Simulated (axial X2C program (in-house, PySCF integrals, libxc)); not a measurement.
**Spin–orbit effects down a group: molecules with H (ions), HF**

Computed with an axial X2C code built on PySCF integrals, spin-free (one-electron X2C) or two-component (2c: spin–orbit coupling with atomic mean-field Coulomb and Gaunt terms, which also bring small scalar terms), in Dyall basis sets with cores contracted in-house; open shells are unrestricted.

Basis sets: H dyall-v3z, Hf dyall-cv3z, Rf dyall-cv3z, Ti dyall-cv3z, Zr dyall-cv3z.

```tsv
molecule	spin-free state	Re (Å)	ωe (cm⁻¹)	De (eV)	2c state	Re 2c (Å)	ωe 2c (cm⁻¹)	De 2c (eV)
TiH⁺	M_S = 1, Λ = 3	1.762	1713.7	1.22	Ω = 2	1.763	1713.3	n/a
ZrH⁺	M_S = 1, Λ = 2	1.828	1720.1	1.48	Ω = 1	1.828	1718.4	n/a
HfH⁺	M_S = 1, Λ = 2	1.795	1900.4	2.10	Ω = 1	1.794	1896.7	n/a
RfH⁺	M_S = 0, Λ = 0	1.812	1926.0	1.75	Ω = 0	1.801	1944.0	1.45
```

Fragments in 2c: Ti+ + H, Zr+ + H, Hf+ + H, Rf+ + H. Each entry is the lowest single determinant of a limited PBE0 search at one distance. De goes to single-determinant-based atoms at the same level (for ions the charge split of lowest energy) and is withheld (n/a) where an atom does not fit its ground term or J level. Main or longest-lived isotopes. One determinant is a doubtful description, or other states lie close, for TiH⁺, ZrH⁺, HfH⁺; these need not be ground states, and all values refer to the states named. With several unpaired electrons the Ω given is that of one determinant, not necessarily of the lowest component.

Timing: 8 timed runs behind this (inputs of 2 atoms) took 1.6 to 13 s of wall time each (median 4.6 s), on one thread of various Arm Neoverse and Intel Xeon processors. The hosts were shared with other jobs, which can slow a run.
